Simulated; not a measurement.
Values are calculated unless marked as measured or tabulated.
All-electron atom: He+ in 2p1 (not the ground configuration). Code: a radial shooting solver on a logarithmic mesh with Libxc functionals. Model: non-relativistic Kohn-Sham, r2SCAN, spin-polarised, spherical densities, point nucleus; open shells are filled with parallel spins first; meta-GGA in the generalised Kohn-Sham scheme.

X-ray form factor f0, the Fourier transform of the density (f0(0) = 1):

| sin(theta)/lambda (1/angstrom) | f0 (electrons) |
|---|---|
| 0.05 | 0.866 |
| 0.1 | 0.569 |
| 0.15 | 0.290 |
| 0.2 | 0.113 |
| 0.25 | 0.028 |
| 0.3 | -0.005 |
| 0.4 | -0.013 |
| 0.5 | -0.008 |
| 0.6 | -0.004 |
| 0.8 | -0.001 |
| 1 | 0.000 |
| 1.25 | 0.000 |
| 1.5 | 0.000 |
| 2 | 0.000 |

Run time: the calculation behind this took 0.04 s on one thread (processor not recorded).
